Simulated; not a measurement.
Reactions of `C[O][GeH]([Cl])[O][SiH3]`.

Gas-phase electronic energies from the program, PBE0-D4/def2-TZVP geometries. CCSD(T)/CBS adds triple-zeta CCSD(T) − MP2 to the extrapolated MP2 energy (def2 sets, frozen cores). This one scheme is used for every species. Functionals use def2-TZVPP. Elements past krypton have def2 core potentials. For Ge, In, Se outer-core shells are correlated without core-valence functions, which leaves a few kJ/mol of doubt a bond. Scalar relativity is left out up to krypton. Each species was taken in one conformer, which may not be the lowest.

| reaction | CCSD(T)/CBS(def2) (kJ/mol) |
| --- | --- |
| `C[O][GeH]([Cl])[O][SiH3]` + `[NH2][Al]([OH])[SH]` → `[NH2][Al]([SH])[O][SiH3]` + `C[O][GeH]([OH])[Cl]` | -10 |
| `C[O][GeH]([Cl])[O][SiH3]` + `B1CN1` → `[SiH3]N1BC1` + `C[O][GeH]([OH])[Cl]` | 31 |
| `C[O][GeH]([Cl])[O][SiH3]` + `[F][In]([Cl])[SeH]` → `C[O][GeH]([Cl])[SeH]` + `[F][In]([Cl])[O][SiH3]` | ? |
| `C[O][GeH]([Cl])[O][SiH3]` + `COCO` → `C[O][GeH]([Cl])[O]C` + `OCO[SiH3]` | 39 |

(1) Fill in the missing values. (Estimate.)

Largest T1 diagnostic: 0.015, for `[F][In]([Cl])[O][SiH3]`.

## Answers

(1) Computed: `C[O][GeH]([Cl])[O][SiH3]` + `[F][In]([Cl])[SeH]` → `C[O][GeH]([Cl])[SeH]` + `[F][In]([Cl])[O][SiH3]`: +74.3 kJ/mol.

Wall times of runs on species here: PBE0-D4/def2-TZVP vibrational analysis (8 runs), 29 s to 3.1 min each. They ran on 2 to 4 threads of various AMD EPYC, Arm Neoverse and Intel Xeon processors (where recorded). Some shared hosts; development build.
